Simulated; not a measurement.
Cs4+, 51 electrons, occupied as [Kr] 4d10 5s2 5p2.75 6p0.25 (fractional occupations, a model configuration). Calculated with a radial shooting solver on a logarithmic mesh with Libxc functionals: Dirac Kohn-Sham, PBE, spin-unpolarised, spherical densities, point nucleus; open shells fill j = l - 1/2 first.

Normalised radial functions P(r) = r R(r) (large component), r in bohr:

r           5p1/2
0.001667   0.0030
0.00263    0.0055
0.004117   0.0103
0.006496   0.0201
0.01017    0.0388
0.01591    0.0724
0.02511    0.1261
0.0393     0.1859
0.062      0.1981
0.09704    0.0678
0.1531    -0.2019
0.2396    -0.2746
0.3751     0.1451
0.5918     0.4525
0.9262    -0.1441
1.461     -0.8428
2.287     -0.6374
3.609     -0.1425
5.648     -0.0069
8.841     0.0000

5p1/2: eigenvalue -53.258 eV, 3 radial nodes at r = 0.110, 0.333, 0.860 bohr, <r> = 1.81 bohr, 90 % of the charge inside 2.59 bohr.

The run behind this took 0.14 s (wall time) on one thread (processor not recorded).
